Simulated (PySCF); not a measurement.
Here is a job for PySCF.
```python
from pyscf import gto, scf, dft, solvent

mol = gto.M(
    atom='''
B     0.030100   -0.662900   -1.175800
H    -0.586900   -1.682200   -1.169900
O     1.416900   -0.877000   -1.049800
H     1.925300   -0.104200   -1.298100
O    -0.403700    0.353300   -2.100300
H     0.127600    0.349400   -2.893200
C     0.260800    1.304100    0.617400
N    -0.516000    0.108200    0.325000
C    -0.548600   -0.810600    1.451800
H    -0.127300    1.835000    1.491800
H     1.291600    1.008800    0.808100
H     0.228700    1.959600   -0.250900
H    -1.457900    0.378500    0.057000
H    -0.906700   -0.319800    2.361200
H     0.459700   -1.188500    1.612600
H    -1.193500   -1.652000    1.213000
''',
    basis='6-31g',
    charge=0,
    spin=0,
    verbose=4,
)

mf = dft.RKS(mol)
mf.xc = 'pbe0'
mf = mf.PCM()
mf.with_solvent.method = 'IEF-PCM'
mf.with_solvent.eps = 2.3741
mf.with_solvent.vdw_scale = 1.1
mf.kernel()
```

Problem. Give the Mulliken (on the basis functions themselves) charges in atom order at the level PBE0/6-31G, IEF-PCM(toluene) run with PySCF.

Solution. B1 0.66, H2 -0.16, O3 -0.71, H4 0.37, O5 -0.75, H6 0.38, C7 -0.36, N8 -0.66, C9 -0.34, H10 0.19, H11 0.20, H12 0.21, H13 0.38, H14 0.18, H15 0.21, H16 0.21

Problem. What HOMO energy does PBE0/6-31G, IEF-PCM(toluene) give?

Solution. -6.84 eV

Problem. Roughly what does it cost on one core?

Solution. around 110 core-seconds (rough).
